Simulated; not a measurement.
Species: Th III. Configuration: [Rn] 6d2 (not the ground configuration).

Method: Dirac Kohn-Sham, PBE, spin-unpolarised, spherical densities, point nucleus; open shells are shared between the two j in proportion to 2j + 1; computed with a radial shooting solver on a logarithmic mesh with Libxc functionals.

Energy parts (hartree):
part                       energy
total                 -26535.8218
kinetic                32188.5161
electron-nucleus      -68152.1768
Hartree                 9887.0490
exchange-correlation    -459.2101

Orbitals (lengths in bohr, moments of r in powers of bohr):
[
 {"orbital": "1s1/2", "occ.": "2", "eigenvalue (hartree)": "-4036.177", "<r^4>": "2.195e-07"},
 {"orbital": "2s1/2", "occ.": "2", "eigenvalue (hartree)": "-747.9728", "<r^4>": "0.00003014"},
 {"orbital": "2p1/2", "occ.": "2", "eigenvalue (hartree)": "-720.5658", "<r^4>": "0.00001738"},
 {"orbital": "2p3/2", "occ.": "4", "eigenvalue (hartree)": "-594.3356", "<r^4>": "0.00003171"},
 {"orbital": "3s1/2", "occ.": "2", "eigenvalue (hartree)": "-187.7718", "<r^4>": "0.001075"},
 {"orbital": "3p1/2", "occ.": "2", "eigenvalue (hartree)": "-175.3649", "<r^4>": "0.0009162"},
 {"orbital": "3p3/2", "occ.": "4", "eigenvalue (hartree)": "-146.4517", "<r^4>": "0.001421"},
 {"orbital": "3d3/2", "occ.": "4", "eigenvalue (hartree)": "-126.7222", "<r^4>": "0.0009057"},
 {"orbital": "3d5/2", "occ.": "6", "eigenvalue (hartree)": "-120.7931", "<r^4>": "0.001028"},
 {"orbital": "4s1/2", "occ.": "2", "eigenvalue (hartree)": "-47.55676", "<r^4>": "0.02212"},
 {"orbital": "4p1/2", "occ.": "2", "eigenvalue (hartree)": "-42.01346", "<r^4>": "0.02270"},
 {"orbital": "4p3/2", "occ.": "4", "eigenvalue (hartree)": "-34.56202", "<r^4>": "0.03397"},
 {"orbital": "4d3/2", "occ.": "4", "eigenvalue (hartree)": "-25.70862", "<r^4>": "0.03627"},
 {"orbital": "4d5/2", "occ.": "6", "eigenvalue (hartree)": "-24.33131", "<r^4>": "0.04061"},
 {"orbital": "4f5/2", "occ.": "6", "eigenvalue (hartree)": "-12.72031", "<r^4>": "0.04570"},
 {"orbital": "4f7/2", "occ.": "8", "eigenvalue (hartree)": "-12.36920", "<r^4>": "0.04832"},
 {"orbital": "5s1/2", "occ.": "2", "eigenvalue (hartree)": "-10.83747", "<r^4>": "0.4167"},
 {"orbital": "5p1/2", "occ.": "2", "eigenvalue (hartree)": "-8.73043", "<r^4>": "0.5089"},
 {"orbital": "5p3/2", "occ.": "4", "eigenvalue (hartree)": "-7.02370", "<r^4>": "0.7676"},
 {"orbital": "5d3/2", "occ.": "4", "eigenvalue (hartree)": "-3.94776", "<r^4>": "1.362"},
 {"orbital": "5d5/2", "occ.": "6", "eigenvalue (hartree)": "-3.69653", "<r^4>": "1.541"},
 {"orbital": "6s1/2", "occ.": "2", "eigenvalue (hartree)": "-2.15022", "<r^4>": "9.873"},
 {"orbital": "6p1/2", "occ.": "2", "eigenvalue (hartree)": "-1.54299", "<r^4>": "15.82"},
 {"orbital": "6p3/2", "occ.": "4", "eigenvalue (hartree)": "-1.25263", "<r^4>": "25.37"},
 {"orbital": "6d3/2", "occ.": "0.8", "eigenvalue (hartree)": "-0.56101", "<r^4>": "109.8"},
 {"orbital": "6d5/2", "occ.": "1.2", "eigenvalue (hartree)": "-0.53624", "<r^4>": "126.1"}
]

The highest occupied level is 6d5/2 at -14.592 eV. The density falls to 0.001 e/bohr^3 at r = 4.30 bohr.

Cost: the calculation behind this took 0.2 s of wall time on one thread (processor not recorded).
